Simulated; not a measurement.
Reactions of BFH5NSi (`NB(F)[SiH3]`).

Gas-phase electronic energies from the program, PBE0-D4/def2-TZVP geometries. CCSD(T)/CBS adds triple-zeta CCSD(T) − MP2 to the extrapolated MP2 energy (def2 sets, frozen cores). This one scheme is used for every species. Functionals use def2-TZVPP. def2 core potentials past Kr. For Ge, Sn outer-core shells are correlated without core-valence functions, which leaves a few kJ/mol of doubt a bond. Scalar relativity is left out up to krypton. One conformer a species, not always the lowest.

```
                                                             reaction  ωB97X-V (eV)  PBE-D4 (eV)  MP2/CBS(def2) (eV)  PBE0-D4 (eV)  CCSD(T)/CBS(def2) (eV)
  `NB(F)[SiH3]` + `C[SiH2]O[SiH3]` → `C[SiH2]OB(N)F` + `[SiH3][SiH3]`         -0.45        -0.53               -0.39         -0.54                   -0.44
                                `NB(F)[SiH3]` + H₂O → `NB(O)F` + SiH₄         -1.37        -1.21               -1.37         -1.29                   -1.34
`NB(F)[SiH3]` + `C[S][SnH2][Cl]` → `CSB(F)[SiH3]` + `[NH2][SnH2][Cl]`          1.11         1.08                1.13          1.14                    1.12
      `NB(F)[SiH3]` + `C[O][Sn][F]` → `FB(F)[SiH3]` + `C[O][Sn][NH2]`          0.59         0.63                0.55          0.58                    0.54
               `NB(F)[SiH3]` + `[OH][GeH3]` → `NB(F)[O][GeH3]` + SiH₄         -1.54        -1.35               -1.58         -1.46                   -1.55
                  `NB(F)[SiH3]` + `NC(N)=O` → `NC(=O)N[SiH3]` + `NBF`         -0.74        -0.59               -0.88         -0.65                   -0.79
              `NB(F)[SiH3]` + `ClBC1CO1` → `NB(F)[SiH2]Cl` + `BC1CO1`          0.00         0.06               -0.04          0.02                   -0.01
                      `NB(F)[SiH3]` + `CBO` → `OBB(F)[SiH3]` + CH₃NH₂          2.72         2.71                2.88          2.75                    2.77
         `NB(F)[SiH3]` + `[OH][Ge][OH]` → `[OH][Ge][O][SiH3]` + `NBF`         -1.29        -1.09               -1.43         -1.19                   -1.34
    `NB(F)[SiH3]` + `CN[CH2][GeH3]` → `NB(F)[CH2][GeH3]` + `CN[SiH3]`         -1.54        -1.40               -1.72         -1.50                   -1.61
```

Largest T1 diagnostic: 0.017, for `C[O][Sn][F]`.

Wall times of runs on species here (3 to 13 atoms): PBE-D4/def2-TZVPP single point (29 runs), 0.25 to 6 s each on 2 to 4 threads, plus one NVIDIA H100 GPU for one of the runs; wB97X-V/def2-TZVPP single point (29 runs), 0.5 to 15 s each on 2 to 4 threads, plus one NVIDIA H100 GPU for one of the runs; PBE0-D4/def2-TZVP relaxation (29 runs), 0.8 to 78 s each on 2 to 4 threads, plus one NVIDIA H100 GPU for one of the runs; PBE0-D4/def2-TZVP vibrational analysis (20 runs), 0.8 s to 6.1 min each on 2 to 4 threads. They ran on various AMD EPYC, Arm Neoverse and Intel Xeon processors (where recorded). Some hosts and some GPUs were shared with other jobs. The program was a development build.
